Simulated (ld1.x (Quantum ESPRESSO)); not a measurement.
# Pseudopotential generation for polonium (Po): PAW, PBE, scalar-relativistic.

- Element: polonium (Po)
- Generator: ld1.x (Quantum ESPRESSO) 7.5
- Type: PAW
- Functional: PBE
- Relativity: scalar-relativistic
- Frozen core: [Xe] 4f14 5d10
- Valence charge: 6
- Reference configuration: 6s2 6p3 (charge +1)
- Partial waves: 6s (bound): rcut 1.80, rcutus 2.05 bohr; 6s channel at -0.95 Ry: rcut 1.80, rcutus 2.05 bohr; 6p (bound): rcut 2.25, rcutus 2.50 bohr; 6p channel at 1.45 Ry: rcut 2.25, rcutus 2.50 bohr
- Local potential: all-electron potential smoothed inside 1.70 bohr (lloc = -1)
- Core correction: a·sin(br)/r model core, default radius (core density twice the valence density)
- Augmentation charge: BESSEL, radius 1.50 bohr

(1) Is a potential produced?

Answers

(1) No. ld1.x (Quantum ESPRESSO) 7.5 stopped with "new_paw_hamiltonian: negative rho": the spherical valence density built from the smooth waves and the augmentation charge turned negative at some radius.

Time and hardware: the run behind this lasted 0.22 s of wall time on one thread (processor not recorded).
